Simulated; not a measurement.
Values are calculated unless marked as measured or tabulated.
Fm2+, configuration [Rn] 5f12. Level of theory: scalar-relativistic Kohn-Sham, PBE, spin-polarised, spherical densities, finite nucleus; open shells are filled with parallel spins first (spin-orbit coupling, left out, can overturn this in heavy ions); Fermi nuclear charge, rms radius 5.89 fm (estimated from 0.836 A^(1/3) + 0.57 fm); hard spherical wall at 8 bohr (a radial shooting solver on a logarithmic mesh with Libxc functionals).

Radial electron density D(r) = 4 pi r^2 rho(r):

r (bohr),D(r) (e/bohr),spin D(r)
0.001461,53.21,-0.0000239
0.001715,62.93,-0.0000279
0.001996,73.18,-0.0000318
0.002324,84.27,-0.0000358
0.002705,95.96,-0.0000397
0.003149,107.9,-0.0000432
0.003696,120.1,-0.0000461
0.004302,130.6,-0.0000478
0.005009,139.4,-0.0000482
0.005831,145.7,-0.0000474
0.006843,148.8,-0.0000455
0.007966,148.1,-0.0000441
0.009274,144.2,-0.0000450
0.0108,138.3,-0.0000519
0.01257,132.4,-0.0000696
0.01475,129.0,-0.000107
0.01717,131.4,-0.000168
0.01999,140.9,-0.000261
0.02327,157.2,-0.000390
0.02709,176.9,-0.000549
0.03179,194.5,-0.000710
0.03701,201.7,-0.000731
0.04309,196.1,-0.000276
0.05016,180.6,0.00150
0.05839,164.9,0.00648
0.06852,160.2,0.0192
0.07977,171.6,0.0448
0.09287,189.7,0.0924
0.1081,197.2,0.171
0.1259,182.4,0.283
0.1477,151.0,0.424
0.1719,129.1,0.547
0.2002,129.9,0.601
0.233,143.6,0.538
0.2713,145.5,0.350
0.3184,121.1,0.105
0.3706,85.82,-0.00941
0.4315,60.49,0.148
0.5023,52.32,0.625
0.5848,51.95,1.29
0.6862,48.02,1.92
0.7989,39.19,2.20
0.93,29.68,2.12
1.083,22.34,1.76
1.271,16.69,1.26
1.479,12.11,0.799
1.722,7.973,0.446
2.005,4.598,0.217
2.334,2.277,0.0911
2.739,0.9105,0.0309
3.188,0.3194,0.00941
3.712,0.09314,0.00236
4.321,0.02230,0.000434
5.03,0.004352,0.0000350
5.903,0.0006091,-0.00000810

D(r) has 5 maxima, at r = 0.00718, 0.0373, 0.106, 0.254, 0.562 bohr, and minima at 0.0151, 0.0658, 0.185, 0.535 bohr, inside which lie 1.82, 10.68, 30.34, 64.12 electrons.

The run behind this needed 0.34 s (wall time) on one thread (processor not recorded).
